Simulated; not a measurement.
Results of a calculation; reference values are marked as such.
Rn4+, 82 electrons, occupied as [Hg] 6p2.

Code: a radial shooting solver on a logarithmic mesh with Libxc functionals. Model: Dirac Kohn-Sham, BLYP, spin-unpolarised, spherical densities, point nucleus; open shells are shared between the two j in proportion to 2j + 1.

Energy parts (eV):
total: -642699.21
kinetic: 763012.13
electron-nucleus: -1635270.89
Hartree: 241102.03
exchange-correlation: -11542.48

Orbitals (lengths in bohr, moments of r in powers of bohr):
orbital,occ.,eigenvalue (eV),<1/r>,<r^4>,<r^2>,<r>
1s1/2,2,-98508.53,109.5,2.778e-07,0.0003148,0.01503
2s1/2,2,-17955.93,27.30,0.00003898,0.004692,0.06248
2p1/2,2,-17273.58,27.21,0.00002273,0.003277,0.05102
2p3/2,4,-14521.09,21.08,0.00003891,0.004452,0.06045
3s1/2,2,-4435.623,9.983,0.001397,0.03036,0.1625
3p1/2,2,-4127.060,9.884,0.001201,0.02747,0.1532
3p3/2,4,-3504.500,8.274,0.001780,0.03371,0.1703
3d3/2,4,-3005.379,8.176,0.001149,0.02553,0.1475
3d5/2,6,-2875.095,7.830,0.001290,0.02721,0.1526
4s1/2,2,-1090.281,4.258,0.02963,0.1435,0.3564
4p1/2,2,-954.4758,4.146,0.03080,0.1446,0.3563
4p3/2,4,-797.9426,3.590,0.04453,0.1742,0.3915
4d3/2,4,-578.7072,3.401,0.04927,0.1777,0.3924
4d5/2,6,-549.5603,3.279,0.05479,0.1875,0.4034
4f5/2,6,-263.3507,2.975,0.07002,0.1936,0.4043
4f7/2,8,-256.3057,2.929,0.07397,0.1991,0.4101
5s1/2,2,-244.2736,1.825,0.6203,0.6612,0.7687
5p1/2,2,-195.0541,1.708,0.7907,0.7385,0.8104
5p3/2,4,-162.1874,1.505,1.172,0.8982,0.8939
5d3/2,4,-91.6139,1.258,2.447,1.253,1.048
5d5/2,6,-87.1133,1.214,2.769,1.332,1.081
5f5/2,0,-24.7185,0.6177,50.28,5.234,2.094
5f7/2,0,-24.4694,0.6068,52.97,5.387,2.126
6s1/2,2,-61.6943,0.7497,16.36,3.397,1.746
6p1/2,0.666667,-48.5333,0.6620,26.32,4.277,1.957
6p3/2,1.33333,-43.2581,0.5945,37.99,5.158,2.151
7s1/2,0,-25.7937,0.3658,260.9,13.88,3.541

The highest occupied level is 6p3/2 at -43.258 eV. Summed over all electrons, <r^2> = 42.33 bohr^2, which gives a Langevin (diamagnetic) susceptibility term of -33.5 x 10^-6 cm^3/mol. The density falls to 0.001 e/bohr^3 at r = 3.56 bohr. For comparison, the ionisation energy in NIST's Atomic Spectra Database is 53 eV (theoretical). In exact Kohn-Sham theory the highest level is minus the ionisation energy, but local and semilocal functionals leave it too shallow, through self-interaction and a potential that decays too fast; potentials with the right tail come closer.

Beside tabulated values, note that spin-unpolarised runs miss the spin-polarisation part of the exchange energy of open shells.

The run behind this needed 0.21 s on one thread (processor not recorded).
